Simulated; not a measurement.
Several settings on one geometry of (Me2Al-mu-NCS)2 (C₆H₁₂Al₂N₂S₂) (that of the charge 0 singlet, PBE-D4/def2-SVP). The program on 2 threads of AMD EPYC 7R13 on a shared host and a share (18 GiB) of an NVIDIA H100 80GB HBM3; times are rough.

```csv
atom,x (Å),y (Å),z (Å)
Al1,0.041,1.263,-0.777
C2,-0.668,1.211,-2.605
C3,0.796,2.817,0.151
N4,-1.226,0.315,0.453
C5,-2.346,0.603,0.869
S6,-3.781,0.972,1.403
Al7,-0.037,-1.265,0.773
C8,0.672,-1.176,2.600
C9,-0.792,-2.838,-0.123
N10,1.221,-0.327,-0.473
C11,2.333,-0.625,-0.904
S12,3.758,-1.005,-1.457
H13,-1.512,1.922,-2.732
H14,0.109,1.496,-3.346
H15,-1.039,0.202,-2.881
H16,1.680,3.219,-0.390
H17,0.058,3.644,0.224
H18,1.121,2.570,1.183
H19,1.522,-1.879,2.738
H20,1.035,-0.158,2.857
H21,-0.102,-1.453,3.349
H22,-1.668,-3.239,0.431
H23,-1.127,-2.610,-1.156
H24,-0.047,-3.660,-0.188
```

Totals from different functionals, basis sets or treatments of relativity can't be compared as stabilities.

Correlated methods freeze 28 core orbitals.

The spins typed aren't always the lowest for that charge.

Problem. Give the basis size and estimate the energy, ⟨S²⟩, dipole and time of these runs.

| run | method | charge | state | further keys |
| --- | --- | --- | --- | --- |
| 1 | RKS revPBE/STO-3G | 0 | singlet | fitting: {mean_field: def2-universal-jkfit}; scf: {omitted_lower_state_checks: [starts]}; forces asked |
| 2 | UKS PBE-D3(BJ)-ATM/def2-SVPD | -1 | doublet | point_charges: [{charge: 1.00, position_ang: [8.368, -0.412, -0.623]}]; scf: {lower_state_search: full}; forces asked |
| 3 | UKS PBE0-DH/def2-SVPD | 0 | singlet | nuclear_model: gaussian; forces asked |

Solution. 
```csv
run,functions,energy (Eh),⟨S²⟩,dipole (D),wall time
1,88,-1607.6405,–,0.04,5.5 s
2,358,-1625.2464,0.75,–,32 s
3,358,-1625.1257,0.00,0.03,14 s
```
